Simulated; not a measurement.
Input for the program:
Input:
```yaml
crystal:
  periodic: [false, false, false]
  atoms:
    - {symbol: C, position_ang: [0.50356950, -1.03940032, 0.08140884]}
    - {symbol: N, position_ang: [-0.77212937, -0.95907150, 0.12013609]}
    - {symbol: C, position_ang: [-1.06127585, 0.37600757, 0.00254951]}
    - {symbol: C, position_ang: [0.10210446, 1.08209930, -0.10755268]}
    - {symbol: N, position_ang: [1.11612041, 0.14619005, -0.05465489]}
    - {symbol: H, position_ang: [-2.07628333, 0.71794309, 0.00668434]}
    - {symbol: H, position_ang: [0.53277754, 3.38646756, -0.34435173]}
    - {symbol: H, position_ang: [2.10409248, 0.33044835, -0.10829814]}
basis:
  gaussian:
    orbitals: 6-31G
hamiltonian:
  xc: hf
magnetization: {spin_polarized: true, initial_magnetization: 1}
```

**Question.** The input is a doublet radical, C3H3N2, with one C–H bond stretched to 2.2 times its length. What <S^2> does unrestricted HF/6-31G give?

**Answer.** 2.034, far above the value of a pure doublet: this is a strongly spin-contaminated, broken-symmetry solution.

**Question.** Give the number of basis functions at the level HF/6-31G.

**Answer.** 51

**Question.** Estimate the total energy that HF/6-31G returns for this input.

**Answer.** -223.8987 Eh
